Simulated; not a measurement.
Values are calculated unless marked as measured or tabulated.
Ionisation ladder of fermium, from Fm LXIX to Fm XCII (ions without a valid solution omitted). Each ion is in the ground configuration listed by NIST, and IE = E(next ion) - E(this ion). Code: a radial shooting solver on a logarithmic mesh with Libxc functionals. Model: scalar-relativistic Kohn-Sham, SCAN, spin-polarised, spherical densities, finite nucleus; open shells are filled with parallel spins first (spin-orbit coupling, left out, can overturn this in heavy ions); meta-GGA in the generalised Kohn-Sham scheme; Fermi nuclear charge, rms radius 5.89 fm (estimated from 0.836 A^(1/3) + 0.57 fm).

\begin{tabular}{lrrrrrrrr}
species & configuration & E (hartree) & IE, Delta-SCF (eV) & -e(HOMO) (eV) & HOMO & IE, NIST (eV) & kind & error (eV) \\ \hline
Fm LXIX & [Ar] 3d10 4s2 4p2 & -30493.6940 & 5065.3 & 5029.0 & 4p up & 5420 & theory & -354.7 \\
Fm LXX & [Ar] 3d10 4s2 4p1 & -30307.5466 & 5144.7 & 5109.4 & 4p up & 5510 & theory & -365.3 \\
Fm LXXI & [Ar] 3d10 4s2 & -30118.4840 & 5787.0 & 5754.9 & 4s & 5760 & theory & +27.0 \\
Fm LXXII & [Ar] 3d10 4s1 & -29905.8173 & 5883.3 & 5851.0 & 4s up & 5860 & theory & +23.3 \\
Fm LXXIII & [Ar] 3d10 & -29689.6089 & 9325.3 & 9239.3 & 3d & 9200 & theory & +125.3 \\
Fm LXXIV & [Ar] 3d9 & -29346.9106 & 9511.7 & 9425.4 & 3d down & 9370 & theory & +141.7 \\
Fm LXXV & [Ar] 3d8 & -28997.3632 & 9698.3 & 9611.8 & 3d down & 9570 & theory & +128.3 \\
Fm LXXVI & [Ar] 3d7 & -28640.9590 & 9884.8 & 9798.3 & 3d down & 9770 & theory & +114.8 \\
Fm LXXVII & [Ar] 3d6 & -28277.6996 & 10071.0 & 9984.7 & 3d down & 9970 & theory & +101.0 \\
Fm LXXVIII & [Ar] 3d5 & -27907.5955 & 10329.3 & 10239.1 & 3d up & 10160 & theory & +169.3 \\
Fm LXXIX & [Ar] 3d4 & -27528.0004 & 10523.9 & 10433.4 & 3d up & 10660 & theory & -136.1 \\
Fm LXXX & [Ar] 3d3 & -27141.2525 & 10718.7 & 10628.0 & 3d up & 10860 & theory & -141.3 \\
Fm LXXXI & [Ar] 3d2 & -26747.3469 & 10913.4 & 10822.7 & 3d up & 11080 & theory & -166.6 \\
Fm LXXXII & [Ar] 3d1 & -26346.2886 & 11107.6 & 11017.1 & 3d up & 11280 & theory & -172.4 \\
Fm LXXXIII & [Ar] & -25938.0913 & 12260.5 & 12184.6 & 3p & 11850 & theory & +410.5 \\
Fm LXXXIV & [Ne] 3s2 3p5 & -25487.5253 & 12432.0 & 12356.9 & 3p down & 12020 & theory & +412.0 \\
Fm LXXXV & [Ne] 3s2 3p4 & -25030.6561 & 12598.9 & 12526.0 & 3p down & 12220 & theory & +378.9 \\
Fm LXXXVI & [Ne] 3s2 3p3 & -24567.6534 & 12838.4 & 12759.6 & 3p up & 12390 & theory & +448.4 \\
Fm LXXXVII & [Ne] 3s2 3p2 & -24095.8493 & 13013.1 & 12934.9 & 3p up & 14180 & theory & -1166.9 \\
Fm LXXXVIII & [Ne] 3s2 3p1 & -23617.6266 & 13182.7 & 13106.9 & 3p up & 14400 & theory & -1217.3 \\
Fm XCI & [Ne] & -22031.2973 & 31845 & 31630 & 2p & 30300 & theory & +1545.0 \\
Fm XCII & [He] 2s2 2p5 & -20861.0133 & 32311 & 32099 & 2p down & 30800 & theory & +1511.4 \\
\end{tabular}

Reference values: NIST Atomic Spectra Database (exp. = measured, semi-emp. = semi-empirical, theory = theoretical value adopted there). The ionisation energy per charge of the ion left behind rises most, in proportion, at Fm XCI ([Ne]), from 149.80 to 349.95 eV. Open shells are spherical and high-spin; term and fine-structure splittings are not resolved. Spin-orbit splitting is averaged out at the scalar-relativistic level.

Time and hardware: 24 timed runs behind this took 0.1 to 0.7 s of wall time each (median 0.14 s), on one thread (processor not recorded).
